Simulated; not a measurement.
Problem. The table gives one normalised radial function P(r) = r R(r) of Fr in [Rn] 7s1 (r in bohr). Method: scalar-relativistic Kohn-Sham, PBEsol, spin-unpolarised, spherical densities, finite nucleus; Fermi nuclear charge, rms radius 5.6951 fm; computed with a radial shooting solver on a logarithmic mesh with Libxc functionals.

r               P
0.0005778   0.0337
0.0009489   0.0477
0.001546    0.0653
0.002538    0.0858
0.004135    0.1034
0.006791    0.1066
0.01115     0.0729
0.01817    -0.0156
0.02983    -0.1337
0.04899    -0.1412
0.0798      0.0852
0.131       0.2161
0.2135     -0.1903
0.3506     -0.1688
0.5757      0.4762
0.9378     -0.1449
1.54       -0.8992
2.529      -0.4779
4.12       -0.0689
6.765      -0.0019
11.02      0.0000
18.1       0.0000

Which n and l does it have? It may be an empty orbital.

Solution. n = 6, l = 0: the number of nodes gives n - l - 1 = 5, the rise at small r (about r^(l+1), flatter next to the nucleus through relativity) gives l, and the extent must fit the shell. The curve is that of 6s. 6s: eigenvalue -28.495 eV, 5 radial nodes at r = 0.0170, 0.0690, 0.177, 0.395, 0.881 bohr, <r> = 1.76 bohr, 90 % of the charge inside 2.53 bohr.

Time and hardware: the run behind this took 0.15 s of wall time on one thread (processor not recorded).
